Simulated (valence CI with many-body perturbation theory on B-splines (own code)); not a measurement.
Cf XXVI: E2, M1 decay

Level of theory: valence CI with perturbative core correlation (CI+MBPT): five valence electrons over a frozen Dirac-Fock core [Xe] 4f14, radial functions for each j: 7 s, 7 p, 8 d, 6 f, 4 g, 1 h, with the one-electron correlation potential Σ1, the two-electron term Σ2, the three-electron term Σ3, Breit, model QED; selected CI, second order for the rest, scaled by the run's own slope (own B-spline code, finite nucleus).

No measured levels were compared; by estimate terms of the open shell hold to 2 to 4 % of their energy, and close levels can change places. Among the levels kept, up to 500 cm⁻¹ of a level comes from second order outside the variational space, and about a tenth of that is noise between levels of different J, which matters for small intervals. Excitations out of the core, of the other parity, are not computed and may begin above about 92 eV (a cautious bound); beyond it only levels of the ground parity were kept, without lifetimes.

Lines 51 to 100 of 120 in falling wavelength, among levels below 92.03 eV, chosen from the decays that carry over 1 % of a level's rate. Wavelengths and rates use the calculated energies, so an error of 5000 cm⁻¹ moves a line at 78.13 nm by 3.9 % and its rate by three times that or more. Electric multipoles are in the length gauge, E1 and E2 with the static RPA response of the core. S is in atomic units (e²a₀⁴ for E2 and M2, e²a₀⁶ for E3), for M1 in squared Bohr magnetons. Weak lines are less certain than strong ones. Lines between different terms over intervals too small for the method are left out, as are lines whose strength nearly cancels.

Levels are named by their leading jj configuration (3d3/2^4 stands for four electrons in 3d with j = 3/2), which in mixed levels can hold well under half, so a name can repeat and another be missing. Letters in brackets count levels of one name in rising energy.

| λ vac (nm) | Upper | Lower | Type | A (s⁻¹) | S (a.u.) |
| --- | --- | --- | --- | --- | --- |
| 78.92 | (5d3/2^2 5d5/2^3) J=1/2 [a] | (5d3/2^3 5d5/2^2) J=3/2 [a] | M1 | 3.61e+04 | 1.31e+00 |
| 78.86 | (5d3/2 5d5/2^4) J=7/2 [a] | (5d3/2^2 5d5/2^3) J=5/2 [b] | M1 | 1.42e+04 | 2.07e+00 |
| 78.14 | (5d3/2 5d5/2^4) J=9/2 | (5d3/2^2 5d5/2^3) J=7/2 [b] | M1 | 8.30e+03 | 1.47e+00 |
| 78.13 | (5d3/2^2 5d5/2^3) J=13/2 | (5d3/2^3 5d5/2^2) J=11/2 | M1 | 6.12e+03 | 1.52e+00 |
| 77.95 | (5d3/2 5d5/2^4) J=5/2 [a] | (5d3/2^2 5d5/2^3) J=7/2 [a] | M1 | 1.94e+04 | 2.05e+00 |
| 77.94 | (5d3/2^3 5d5/2^2) J=3/2 [a] | (5d3/2^4 5d5/2) J=5/2 | M1 | 4.11e+04 | 2.89e+00 |
| 76.45 | (5d3/2^2 5d5/2^3) J=3/2 [b] | (5d3/2^3 5d5/2^2) J=1/2 | M1 | 3.44e+03 | 2.28e-01 |
| 76.28 | (5d3/2 5d5/2^4) J=9/2 | (5d3/2^2 5d5/2^3) J=9/2 [b] | M1 | 2.45e+04 | 4.03e+00 |
| 75.96 | (5d3/2 5d5/2^4) J=3/2 [a] | (5d3/2^2 5d5/2^3) J=5/2 [b] | M1 | 1.27e+04 | 8.23e-01 |
| 75.78 | (5d3/2^2 5d5/2^3) J=3/2 [a] | (5d3/2^3 5d5/2^2) J=3/2 [a] | M1 | 3.69e+04 | 2.38e+00 |
| 75.30 | (5d3/2^2 5d5/2^3) J=7/2 [b] | (5d3/2^3 5d5/2^2) J=5/2 [b] | M1 | 7.94e+02 | 1.01e-01 |
| 75.07 | (5d3/2 5d5/2^4) J=3/2 [a] | (5d3/2^2 5d5/2^3) J=3/2 [a] | M1 | 4.34e+04 | 2.72e+00 |
| 74.90 | (5d3/2^2 5d5/2^3) J=5/2 [b] | (5d3/2^3 5d5/2^2) J=3/2 [a] | M1 | 6.20e+03 | 5.80e-01 |
| 74.06 | (5d3/2^2 5d5/2^3) J=5/2 [c] | (5d3/2^3 5d5/2^2) J=5/2 [b] | M1 | 1.27e+03 | 1.15e-01 |
| 73.80 | (5d3/2 5d5/2^4) J=11/2 | (5d3/2^2 5d5/2^3) J=13/2 | M1 | 9.62e+03 | 1.72e+00 |
| 73.74 | (5d3/2^2 5d5/2^3) J=9/2 [b] | (5d3/2^3 5d5/2^2) J=9/2 | M1 | 3.02e+04 | 4.48e+00 |
| 73.36 | (5d3/2^2 5d5/2^3) J=5/2 [b] | (5d3/2^3 5d5/2^2) J=7/2 [a] | M1 | 1.39e+04 | 1.22e+00 |
| 73.19 | (5d3/2^2 5d5/2^3) J=3/2 [b] | (5d3/2^3 5d5/2^2) J=5/2 [b] | M1 | 9.94e+03 | 5.78e-01 |
| 72.22 | (5d3/2 5d5/2^4) J=3/2 [a] | (5d3/2^2 5d5/2^3) J=1/2 [a] | M1 | 3.29e+04 | 1.84e+00 |
| 72.08 | (5d3/2^2 5d5/2^3) J=7/2 [b] | (5d3/2^3 5d5/2^2) J=9/2 | M1 | 8.62e+03 | 9.58e-01 |
| 71.84 | (5d3/2 5d5/2^4) J=7/2 [a] | (5d3/2^2 5d5/2^3) J=9/2 [a] | M1 | 2.92e+04 | 3.21e+00 |
| 71.78 | (5d3/2^3 5d5/2^2) J=9/2 | (5d3/2^4 5d5/2) J=5/2 | E2 | 3.14e+01 | 5.34e-02 |
| 71.10 | (5d3/2^2 5d5/2^3) J=7/2 [c] | (5d3/2^3 5d5/2^2) J=7/2 [b] | M1 | 1.15e+04 | 1.22e+00 |
| 70.86 | (5d3/2^2 5d5/2^3) J=7/2 [a] | (5d3/2^3 5d5/2^2) J=5/2 [a] | M1 | 1.07e+04 | 1.12e+00 |
| 70.65 | (5d3/2^2 5d5/2^3) J=1/2 [b] | (5d3/2^3 5d5/2^2) J=1/2 | M1 | 1.80e+04 | 4.69e-01 |
| 69.66 | (5d3/2^2 5d5/2^3) J=9/2 [b] | (5d3/2^3 5d5/2^2) J=11/2 | M1 | 9.85e+03 | 1.23e+00 |
| 68.95 | (5d3/2 5d5/2^4) J=5/2 [a] | (5d3/2^2 5d5/2^3) J=5/2 [a] | M1 | 9.73e+04 | 7.10e+00 |
| 68.85 | (5d3/2^3 5d5/2^2) J=5/2 [b] | (5d3/2^4 5d5/2) J=5/2 | M1 | 6.48e+02 | 4.70e-02 |
| 68.85 | (5d3/2^3 5d5/2^2) J=5/2 [b] | (5d3/2^4 5d5/2) J=5/2 | E2 | 1.64e+02 | 1.36e-01 |
| 68.76 | (5d3/2 5d5/2^4) J=11/2 | (5d3/2^2 5d5/2^3) J=9/2 [a] | M1 | 1.27e+04 | 1.84e+00 |
| 68.61 | (5d3/2 5d5/2^4) J=7/2 [a] | (5d3/2^2 5d5/2^3) J=7/2 [a] | M1 | 2.54e+04 | 2.44e+00 |
| 67.57 | (5d3/2 5d5/2^4) J=11/2 | (5d3/2^2 5d5/2^3) J=11/2 | M1 | 4.12e+04 | 5.65e+00 |
| 66.93 | (5d3/2^2 5d5/2^3) J=9/2 [b] | (5d3/2^3 5d5/2^2) J=7/2 [a] | M1 | 8.80e+03 | 9.79e-01 |
| 66.82 | (5d3/2^2 5d5/2^3) J=7/2 [c] | (5d3/2^3 5d5/2^2) J=5/2 [b] | M1 | 5.51e+03 | 4.88e-01 |
| 66.34 | (5d3/2^2 5d5/2^3) J=3/2 [c] | (5d3/2^3 5d5/2^2) J=3/2 [b] | M1 | 7.12e+03 | 3.08e-01 |
| 66.19 | (5d3/2^3 5d5/2^2) J=1/2 | (5d3/2^4 5d5/2) J=5/2 | E2 | 8.86e+01 | 2.01e-02 |
| 65.81 | (5d3/2^2 5d5/2^3) J=5/2 [c] | (5d3/2^3 5d5/2^2) J=3/2 [a] | M1 | 8.45e+03 | 5.35e-01 |
| 65.57 | (5d3/2 5d5/2^4) J=5/2 [b] | (5d3/2^2 5d5/2^3) J=5/2 [b] | M1 | 2.02e+04 | 1.27e+00 |
| 65.56 | (5d3/2^2 5d5/2^3) J=7/2 [b] | (5d3/2^3 5d5/2^2) J=7/2 [a] | M1 | 5.65e+02 | 4.72e-02 |
| 65.12 | (5d3/2^2 5d5/2^3) J=3/2 [b] | (5d3/2^3 5d5/2^2) J=3/2 [a] | M1 | 6.98e+03 | 2.86e-01 |
| 64.83 | (5d3/2^3 5d5/2^2) J=7/2 [b] | (5d3/2^4 5d5/2) J=5/2 | M1 | 8.17e+02 | 6.60e-02 |
| 64.62 | (5d3/2^2 5d5/2^3) J=5/2 [c] | (5d3/2^3 5d5/2^2) J=7/2 [a] | M1 | 1.98e+04 | 1.19e+00 |
| 64.28 | (5d3/2^2 5d5/2^3) J=7/2 [c] | (5d3/2^3 5d5/2^2) J=9/2 | M1 | 1.15e+04 | 9.08e-01 |
| 63.86 | (5d3/2 5d5/2^4) J=9/2 | (5d3/2^2 5d5/2^3) J=9/2 [a] | M1 | 9.79e+02 | 9.45e-02 |
| 63.84 | (5d3/2^2 5d5/2^3) J=9/2 [c] | (5d3/2^3 5d5/2^2) J=7/2 [b] | M1 | 1.20e+04 | 1.16e+00 |
| 63.09 | (5d3/2^2 5d5/2^3) J=3/2 [a] | (5d3/2^3 5d5/2^2) J=5/2 [a] | M1 | 2.39e+04 | 8.91e-01 |
| 63.05 | (5d3/2^2 5d5/2^3) J=5/2 [d] | (5d3/2^3 5d5/2^2) J=3/2 [b] | M1 | 1.13e+04 | 6.31e-01 |
| 62.84 | (5d3/2 5d5/2^4) J=9/2 | (5d3/2^2 5d5/2^3) J=11/2 | M1 | 8.81e+03 | 8.10e-01 |
| 61.54 | (5d3/2 5d5/2^4) J=7/2 [a] | (5d3/2^2 5d5/2^3) J=5/2 [a] | M1 | 3.73e+03 | 2.58e-01 |
| 61.30 | (5d3/2 5d5/2^4) J=9/2 | (5d3/2^2 5d5/2^3) J=7/2 [a] | M1 | 1.30e+04 | 1.11e+00 |

Cost: the run behind this took 28 min of wall time on one thread of Intel Xeon at 2.3 GHz. The host was shared with other jobs.
